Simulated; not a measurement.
Dispersion coefficients C6 (hartree bohr^6) between ground-configuration atoms and ions, from the Casimir-Polder integral (3/pi) of alpha_A(iw) alpha_B(iw). All-electron calculation, scalar-relativistic Kohn-Sham, LDA (Slater exchange, Perdew-Wang correlation), spin-polarised, spherical densities, finite nucleus; Fermi nuclear charge, rms radius of each element as measured or else 0.836 A^(1/3) + 0.57 fm. Program: a radial shooting solver on a logarithmic mesh with Libxc functionals. Response by self-consistent Sternheimer equations with the Hartree and adiabatic LDA kernel, the relativistic mass of each level held fixed and spin-orbit coupling left out. For heavy and open-shell atoms this level of theory can miss by tens of per cent.

C6       Hg    Tl+   Pb2+   Bi3+   At5+   Rn6+   Fr7+   Ra8+
Hg    328.1
Tl+   223.5  155.7
Pb2+  166.5  117.8  89.96
Bi3+  130.2  93.15  71.74  57.58
At5+  86.89  63.20  49.27  39.93  28.10
Rn6+  73.05  53.48  41.90  34.08  24.14  20.78
Fr7+  62.25  45.84  36.07  29.44  20.96  18.09  15.78
Ra8+  53.63  39.70  31.36  25.67  18.37  15.89  13.88  12.24

Static polarisabilities (bohr^3): Hg ([Hg]) 33.77, Tl+ ([Hg]) 19.33, Pb2+ ([Hg]) 12.95, Bi3+ ([Hg]) 9.389, At5+ ([Hg]) 5.630, Rn6+ ([Hg]) 4.546, Fr7+ ([Hg]) 3.741, Ra8+ ([Hg]) 3.126. The combination rule 2 Ca Cb / ((alpha_b/alpha_a) Ca + (alpha_a/alpha_b) Cb) gives 51.78 for Rn6+-Tl+, against 53.48 from the integral.

Timing: 8 timed runs behind this took 1.9 to 6 s of wall time each (median 2 s), on one thread (processor not recorded).
